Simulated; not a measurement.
Rn24+, configuration [Kr] 4d10 4f14 5s2.

Method: non-relativistic Kohn-Sham, PBE, spin-polarised, spherical densities, point nucleus; relativity is left out, which matters for an element this heavy; computed with a radial shooting solver on a logarithmic mesh with Libxc functionals.

Energy parts (hartree):
total: -21641.5797
kinetic: 21637.7987
electron-nucleus: -50024.6224
Hartree: 7113.8120
exchange-correlation: -368.5680

Orbitals (lengths in bohr, moments of r in powers of bohr; r(90%) holds 90 % of the orbital's charge):
orbital	occ.	eigenvalue (hartree)	r(90%)	<r^4>
1s	2	-3229.505	0.0313	4.304e-07
2s	2	-569.1737	0.113	0.00006810
2p	6	-550.0582	0.100	0.00004238
3s	2	-155.1925	0.269	0.002236
3p	6	-145.9912	0.261	0.001954
3d	10	-128.8357	0.235	0.001266
4s	2	-52.40648	0.564	0.04423
4p	6	-48.25964	0.571	0.04592
4d	10	-40.57295	0.583	0.04875
4f	14	-30.03622	0.594	0.05164
5s	2	-24.68802	1.07	0.5753

The highest occupied level is 5s at -671.80 eV. Summed over all electrons, <r^2> = 7.540 bohr^2, which gives a Langevin (diamagnetic) susceptibility term of -5.97 x 10^-6 cm^3/mol. Virial ratio -V/T = 2.00017. The density falls to 0.001 e/bohr^3 at r = 1.56 bohr. The electron density at the nucleus is 4.582e+05 e/bohr^3.

The calculation behind this took 0.2 s (wall time) on one thread (processor not recorded).
